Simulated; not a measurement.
Results of a calculation; reference values are marked as such.
Effect of the nuclear size on the berkelium ion Bk3+, [Rn] 5f8. Code: a radial shooting solver on a logarithmic mesh with Libxc functionals. Model: Dirac Kohn-Sham, relativistic LDA (MacDonald-Vosko exchange, VWN5 correlation), spin-unpolarised, spherical densities, finite nucleus; open shells are shared between the two j in proportion to 2j + 1; Fermi nuclear charge, rms radius 5.82 fm. The rms radius is varied about that value; shifts are against it.

rms radius (fm),total energy shift (eV),density at nucleus (e/bohr^3),1s1/2 shift (meV),2s1/2 shift (meV),5p1/2 shift (meV),6s1/2 shift (meV),6p1/2 shift (meV),5f7/2 shift (meV),7s1/2 (empty) shift (meV)
4.6639,-212,1.068e+07,-80300,-14300,-18.4,-50.9,-2.74,4.26,-9.32
5.4896,-61.8,9.624e+06,-23400,-4160,-5.39,-14.8,-0.800,1.24,-2.71
5.8153,0,9.274e+06,0.000,0.000,0.000,0.000,0.000,0.000,0.000
6.3503,104,8.765e+06,39400,7010,9.13,25.0,1.36,-2.09,4.57
6.6876,172,8.478e+06,65000,11500,15.1,41.1,2.24,-3.45,7.53

Slopes of the eigenvalues against <r^2> in GHz/fm^2, as finite differences over the two radii next to the reference (eigenvalue slopes, not the field-shift constants of lines): 1s1/2 1490000, 2s1/2 265000, 5p1/2 344, 6s1/2 944, 6p1/2 51.1, 5f7/2 -79.2, 7s1/2 (empty) 173.

Run times: 5 timed runs behind this took 0.28 s of wall time each, on one thread (processor not recorded).
